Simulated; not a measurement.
The numbers below are computed, except where a source is named.
Gd12+, configuration [Kr] 4d10 4f3 5s2 5p1 (not the ground configuration).

Level of theory: scalar-relativistic Kohn-Sham, LDA (Slater exchange, Perdew-Wang correlation), spin-polarised, spherical densities, finite nucleus; open shells are filled with parallel spins first (spin-orbit coupling, left out, can overturn this in heavy ions); Fermi nuclear charge, rms radius 5.1569 fm (a radial shooting solver on a logarithmic mesh with Libxc functionals).

Energy parts (hartree):
part                       energy
total                 -11220.1158
kinetic                12047.2426
electron-nucleus      -26925.0271
Hartree                 3889.9821
exchange-correlation    -232.3134

Orbitals (lengths in bohr, moments of r in powers of bohr; r(max) is where P^2 peaks):
| orbital | occ. | eigenvalue (hartree) | <r^4> | <r> | r(max) |
|---|---|---|---|---|---|
| 1s up | 1 | -1847.910 | 1.144e-06 | 0.02192 | 0.01393 |
| 1s down | 1 | -1847.905 | 1.144e-06 | 0.02192 | 0.01393 |
| 2s up | 1 | -312.4456 | 0.0001821 | 0.09336 | 0.07908 |
| 2s down | 1 | -312.4401 | 0.0001820 | 0.09336 | 0.07908 |
| 2p up | 3 | -279.1535 | 0.0001359 | 0.08240 | 0.06396 |
| 2p down | 3 | -279.1474 | 0.0001358 | 0.08240 | 0.06396 |
| 3s up | 1 | -76.13430 | 0.007050 | 0.2447 | 0.2245 |
| 3s down | 1 | -76.06724 | 0.007034 | 0.2445 | 0.2245 |
| 3p up | 3 | -65.81550 | 0.007377 | 0.2432 | 0.2203 |
| 3p down | 3 | -65.74866 | 0.007357 | 0.2430 | 0.2202 |
| 3d up | 5 | -52.14224 | 0.005881 | 0.2213 | 0.1801 |
| 3d down | 5 | -52.08922 | 0.005858 | 0.2211 | 0.1800 |
| 4s up | 1 | -22.04092 | 0.1618 | 0.5456 | 0.5126 |
| 4s down | 1 | -21.90593 | 0.1619 | 0.5457 | 0.5126 |
| 4p up | 3 | -18.57666 | 0.2049 | 0.5737 | 0.5334 |
| 4p down | 3 | -18.44354 | 0.2051 | 0.5738 | 0.5334 |
| 4d up | 5 | -13.77090 | 0.2868 | 0.6103 | 0.5493 |
| 4d down | 5 | -13.63902 | 0.2873 | 0.6105 | 0.5494 |
| 5s up | 1 | -8.80026 | 2.762 | 1.130 | 1.087 |
| 5s down | 1 | -8.68447 | 2.801 | 1.133 | 1.088 |
| 4f up | 3 | -8.44508 | 0.5082 | 0.6677 | 0.5239 |
| 4f down | 0 | -8.30979 | 0.5141 | 0.6688 | 0.5245 |
| 5p up | 1 | -7.65657 | 3.765 | 1.218 | 1.170 |
| 5p down | 0 | -7.54735 | 3.841 | 1.223 | 1.173 |

The highest occupied level is 5p up at -208.35 eV. The configuration is held as typed, so some empty levels lie below it. Summed over all electrons, <r^2> = 14.48 bohr^2, which gives a Langevin (diamagnetic) susceptibility term of -11.5 x 10^-6 cm^3/mol. The electron density at the nucleus is 6.56e+05 e/bohr^3 (large components only). Spin moment in Bohr magnetons: 4.

Run time: the run behind this needed 0.5 s of wall time on one thread (processor not recorded).
